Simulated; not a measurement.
Reactions of `O[Si](F)(F)O[SiH3]`.

Program: an electronic-structure code. Geometries: PBE0-D4/def2-TZVP. ΔE: electronic, gas phase. CCSD(T)/CBS is the MP2 limit (def2-TZVPP, def2-QZVPP) plus CCSD(T) − MP2 in def2-TZVPP, frozen cores. This one scheme is used for every species, atoms too. For atomizations the MP2-based limit and the directly extrapolated one differ by several kJ/mol either way, and by 10 to 25 for some Ge, Se and Sn compounds, so smaller differences from it don't rank the levels. DFT in def2-TZVPP. Open shells (•) are unrestricted, without spin–orbit coupling. Spin–orbit coupling would lower the free atoms: a little for F, O, Si. Elements past krypton have def2 core potentials. For As, Ge, I outer-core shells are correlated without core-valence functions, so the limit isn't a true one: a few kJ/mol of doubt a bond, and 10 to 20 or more in all where bonds break to atoms. Scalar relativity is left out up to krypton. Each species was taken in one conformer, which may not be the lowest. Close contacts that the SMILES don't draw, and that count in the energies: S···B 2.13 Å in `BC(C)=S`; S···B 2.10 Å in `BC([SiH3])=S`.

| reaction | MP2/CBS(def2) (kJ/mol) | HF/CBS(def2) (kJ/mol) | PBE0-D4 (kJ/mol) | B2PLYP (kJ/mol) |
| --- | --- | --- | --- | --- |
| `O[Si](F)(F)O[SiH3]` + `BO[SiH2]N` → `BO[SiH](N)[SiH3]` + `O[Si](O)(F)F` | 119 | 151 | 92 | 118 |
| `O[Si](F)(F)O[SiH3]` + H₂O → `O[Si](O)(F)O[SiH3]` + H–F | 37 | 48 | 36 | 41 |
| `O[Si](F)(F)O[SiH3]` + `N[AsH2]` → `[SiH3]N[AsH2]` + `O[Si](O)(F)F` | 46 | 67 | 46 | 52 |
| `O[Si](F)(F)O[SiH3]` + `NC(O)(F)F` → `OC(F)(F)N[SiH3]` + `O[Si](O)(F)F` | 56 | 78 | 53 | 59 |
| `O[Si](F)(F)O[SiH3]` + H–F → `O[Si](F)(F)F` + silanol | -13 | -17 | -15 | -20 |
| `O[Si](F)(F)O[SiH3]` + `C=C=C(O)Cl` → `C=C=C(Cl)O[SiH3]` + `O[Si](O)(F)F` | 17 | 33 | 20 | 21 |
| `O[Si](F)(F)O[SiH3]` + `BC(C)=S` → `BC([SiH3])=S` + `CO[Si](O)(F)F` | 189 | 200 | 179 | 184 |
| `O[Si](F)(F)O[SiH3]` → 2 F• + 4 H• + 2 O• + 2 Si• | 4215 | 3031 | 3976 | 4011 |
| `O[Si](F)(F)O[SiH3]` + `[F][Ge]([Cl])([Cl])[I]` → `O[Si](F)(Cl)O[SiH3]` + `[F][Ge]([F])([Cl])[I]` | 67 | 73 | 62 | 65 |
| `O[Si](F)(F)O[SiH3]` → `O[SiH2][Si](O)(F)F` | 157 | 187 | 134 | 153 |

**Question.** Give the CCSD(T)/CBS values in the same order. (Best estimate.)

**Answer.** The program gave: 112, 39, 49, 58, -14, 20, 181, 4089, 67, 153 kJ/mol.

Largest T1 diagnostic: 0.020, for `BC([SiH3])=S`.

Wall times of runs on species here (2 to 13 atoms): CCSD(T)/def2-QZVPP single point (2 runs), 0.75 to 1.4 s each on 2 threads; MP2/def2-QZVPP single point (20 runs), 2.7 to 43 s each on 2 to 4 threads, plus one NVIDIA H100 GPU for 2 of the runs; PBE0-D4/def2-TZVP relaxation (22 runs), 0.76 s to 3.8 min each on 2 to 4 threads, plus one NVIDIA H100 GPU for 2 of the runs; PBE0-D4/def2-TZVP vibrational analysis (18 runs), 0.8 s to 3.5 min each on 2 to 4 threads, plus one NVIDIA H100 GPU for one of the runs. They ran on various AMD EPYC, Arm Neoverse and Intel Xeon processors (where recorded). Some hosts and some GPUs were shared, so the times are rough. The program was a development build.
